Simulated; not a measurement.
Values are calculated unless marked as measured or tabulated.
Task: The mean radii <r> (bohr) of the occupied orbitals of an atom or ion are listed with their occupations. Level of theory: scalar-relativistic Kohn-Sham, PBE, spin-unpolarised, spherical densities, finite nucleus; Fermi nuclear charge, rms radius of each element as measured or else 0.836 A^(1/3) + 0.57 fm (a radial shooting solver on a logarithmic mesh with Libxc functionals).

| orbital | occ. | <r> |
|---|---|---|
| 1s | 2 | 0.01260 |
| 2s | 2 | 0.05284 |
| 2p | 6 | 0.04999 |
| 3s | 2 | 0.1365 |
| 3p | 6 | 0.1419 |
| 3d | 10 | 0.1295 |
| 4s | 2 | 0.2939 |
| 4p | 6 | 0.3188 |
| 4d | 10 | 0.3298 |
| 4f | 14 | 0.3214 |
| 5s | 2 | 0.6013 |
| 5p | 6 | 0.6797 |
| 5d | 10 | 0.7892 |
| 6s | 2 | 1.330 |
| 6p | 6 | 1.686 |
| 7s | 2 | 3.991 |
| 5f | 9 | 1.249 |

Name the element and its charge.

Result: Z = 97, berkelium, charge 0: Bk in [Rn] 5f9 7s2. The 1s radius gives Z: for a bare nucleus <r> = (2 gamma + 1)/(2Z) with gamma = sqrt(1 - (Z/c)^2), 0.01244 bohr for Z = 97, and screening makes it slightly larger (0.01260 here). The occupations add up to 97, and the charge is Z minus that.

Cost: the run behind this needed 0.25 s of wall time on one thread (processor not recorded).
